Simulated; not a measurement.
Reactions of BrH3O2Si (`O[SiH](O)Br`).

Computed with an electronic-structure code on PBE0-D4/def2-TZVP structures; ΔE is electronic, products minus reactants. CCSD(T)/CBS adds triple-zeta CCSD(T) − MP2 to the extrapolated MP2 energy (def2 sets, frozen cores). This one scheme is used for every species. For Br, Ge outer-core shells are correlated without core-valence functions, which leaves a few kJ/mol of doubt a bond. Scalar relativity is left out up to krypton. One conformer a species, not always the lowest.

```json
{"reaction": "`O[SiH](O)Br` + `[NH2][GeH3]` → `O[SiH](O)[NH][GeH3]` + HBr", "MP2/CBS(def2) (kJ/mol)": "27", "CCSD(T)/CBS(def2) (kJ/mol)": "22"}
{"reaction": "`O[SiH](O)Br` + CH₃SH → `CS[SiH](O)O` + HBr", "MP2/CBS(def2) (kJ/mol)": "41", "CCSD(T)/CBS(def2) (kJ/mol)": "40"}
{"reaction": "`O[SiH](O)Br` + ethane → `CC[SiH](O)O` + HBr", "MP2/CBS(def2) (kJ/mol)": "115", "CCSD(T)/CBS(def2) (kJ/mol)": "110"}
{"reaction": "`O[SiH](O)Br` + `[NH2][GeH2][OH]` → `[OH][GeH2][NH][SiH](O)O` + HBr", "MP2/CBS(def2) (kJ/mol)": "10", "CCSD(T)/CBS(def2) (kJ/mol)": "6"}
{"reaction": "`O[SiH](O)Br` + CH₃NH₂ → `NC[SiH](O)Br` + H₂O", "MP2/CBS(def2) (kJ/mol)": "113", "CCSD(T)/CBS(def2) (kJ/mol)": "113"}
{"reaction": "`O[SiH](O)Br` + `O[SiH2]O` → `O[SiH2]O[SiH](O)O` + HBr", "MP2/CBS(def2) (kJ/mol)": "-26", "CCSD(T)/CBS(def2) (kJ/mol)": "-32"}
```

Largest T1 diagnostic: 0.012, for `[OH][GeH2][NH][SiH](O)O`.

Wall times of runs on species here (2 to 13 atoms): PBE0-D4/def2-TZVP relaxation (15 runs), 0.8 s to 4.3 min each on 2 to 4 threads, plus one NVIDIA H100 GPU for 4 of the runs; PBE0-D4/def2-TZVP vibrational analysis (10 runs), 0.8 s to 3.3 min each on 2 to 4 threads. They ran on various AMD EPYC, Arm Neoverse and Intel Xeon processors (where recorded). Some hosts and some GPUs were shared, and the program was a development build.
